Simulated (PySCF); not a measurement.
## 19F chemical shifts

[PySCF: GFN2-xTB geometry; shielding tensors at PBE0/pcSseg-1 (GIAO); one conformer; rapidly exchanging positions averaged; relativity neglected; no solvent model]

Shieldings were converted by a linear fit to measured shifts: 19F: δ = 146.13 − 0.903σ +14.6 on sp3 carbon (rms 6.0 ppm, 223 shifts, 7.0 ppm with the 5 outliers that the fit left out vs CFCl3, solution or neat liquid). Occasional misses reach two or three times the rms, and more in compound classes unlike the fitted ones.

Q: Give the 19F shifts of `CC(=O)COC(F)(F)CF`, `FCO/C(F)=C\C(F)(F)F`, `FC(F)O/C=C/C(F)(F)F`, `CC(C)[C@@H]1C=CCC[C@@H]1F`, `FC(F)O/C=C\C(F)(F)F`, `FC(F)=COCC(F)(F)F`, `C#C[C@@H]1C[SiH2][C@H](F)C1(F)F`.

A: 
```csv
compound,environment,δ (ppm)
[CH3:1][C:2](=[O:3])[CH2:4][O:5][C:6]([F:7])([F:8])[CH2:9][F:10],F7/8: fluorine of a CF2 group (×2),-82.7
[CH3:1][C:2](=[O:3])[CH2:4][O:5][C:6]([F:7])([F:8])[CH2:9][F:10],F10: fluorine on an sp3 carbon,-232.1
[F:1][CH2:2][O:3]/[C:4]([F:5])=[CH:6]\[C:7]([F:8])([F:9])[F:10],F8/9/10: fluorine of a CF3 group (×3),-59.2
[F:1][CH2:2][O:3]/[C:4]([F:5])=[CH:6]\[C:7]([F:8])([F:9])[F:10],F5: vinylic fluorine,-94.1
[F:1][CH2:2][O:3]/[C:4]([F:5])=[CH:6]\[C:7]([F:8])([F:9])[F:10],F1: fluorine on an sp3 carbon,-144.3
[F:1][CH:2]([F:3])[O:4]/[CH:5]=[CH:6]/[C:7]([F:8])([F:9])[F:10],F8/9/10: fluorine of a CF3 group (×3),-66.4
[F:1][CH:2]([F:3])[O:4]/[CH:5]=[CH:6]/[C:7]([F:8])([F:9])[F:10],F1/3: fluorine of a CF2 group (×2),-87.8
CC(C)[C@@H]1C=CCC[C@@H]1F,fluorine on an sp3 carbon,-205.2
[F:1][CH:2]([F:3])[O:4]/[CH:5]=[CH:6]\[C:7]([F:8])([F:9])[F:10],F8/9/10: fluorine of a CF3 group (×3),-59.7
[F:1][CH:2]([F:3])[O:4]/[CH:5]=[CH:6]\[C:7]([F:8])([F:9])[F:10],F1/3: fluorine of a CF2 group (×2),-76.6
[F:1][C:2]([F:3])=[CH:4][O:5][CH2:6][C:7]([F:8])([F:9])[F:10],F8/9/10: fluorine of a CF3 group (×3),-75.2
[F:1][C:2]([F:3])=[CH:4][O:5][CH2:6][C:7]([F:8])([F:9])[F:10],F1: vinylic fluorine,-111.2
[F:1][C:2]([F:3])=[CH:4][O:5][CH2:6][C:7]([F:8])([F:9])[F:10],F3: vinylic fluorine,-121.3
[CH:1]#[C:2][C@@H:3]1[CH2:4][SiH2:5][C@H:6]([F:7])[C:8]1([F:9])[F:10],F10: fluorine of a CF2 group,-105.5
[CH:1]#[C:2][C@@H:3]1[CH2:4][SiH2:5][C@H:6]([F:7])[C:8]1([F:9])[F:10],F9: fluorine of a CF2 group,-110.7
[CH:1]#[C:2][C@@H:3]1[CH2:4][SiH2:5][C@H:6]([F:7])[C:8]1([F:9])[F:10],F7: fluorine on an sp3 carbon,-212.5
```

Run times: 7 timed runs behind this (PBE0/pcSseg-1 NMR shielding; inputs of 13 to 25 atoms) needed 22 s to 1.9 min of wall time each (median 48 s), on one thread of various Arm Neoverse processors. The hosts were shared with other jobs.
